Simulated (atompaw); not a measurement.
**Building the PAW (atompaw) potential for Cr (Z = 24) (LDA (PW92), scalar-relativistic).**

- Element: Cr
- Generator: atompaw 4.2.0.5
- Type: PAW
- Functional: LDA (PW92)
- Relativity: scalar-relativistic
- Frozen core: [Ar]
- Valence charge: 6
- Reference configuration: 3d5 4s1 4p0
- Partial waves: 4s (bound): rc 2.15 bohr; 4s channel at 1.8 Ry: rc 2.15 bohr; 4p (bound, empty): rc 2.85 bohr; 4p channel at 3.75 Ry: rc 2.85 bohr; 3d (bound): rc 2.15 bohr; 3d channel at 0.2 Ry: rc 2.15 bohr
- Local potential: troulliermartins scheme with l = 3 at 0 Ry, radius 2.60 bohr
- Core correction: smooth core density matched at 2.40 bohr
- Augmentation charge: besselshape compensation charge, radius 2.85 bohr; PAW radius 2.85 bohr; waves and projectors: modrrkj vanderbiltortho

All-electron outer shells of the reference configuration (LDA (PW92), scalar-relativistic, ld1.x):

```tsv
shell	level (eV)	outermost node (bohr)	outermost maximum (bohr)
3s	-73.56	0.36	0.78
3p	-45.35	0.33	0.80
4s	-4.19	1.12	2.74
3d	-3.13	–	0.84
4p	-1.08	1.25	3.85
```

Q: Is a potential produced?

A: No. atompaw 4.2.0.5 stopped with "atompaw: The overlap operator has at least one negative eigenvalue!": the overlap operator built from these waves and projectors is not positive definite.

Time and hardware: the atompaw run behind this lasted 3.7 s of wall time on one thread (processor not recorded).
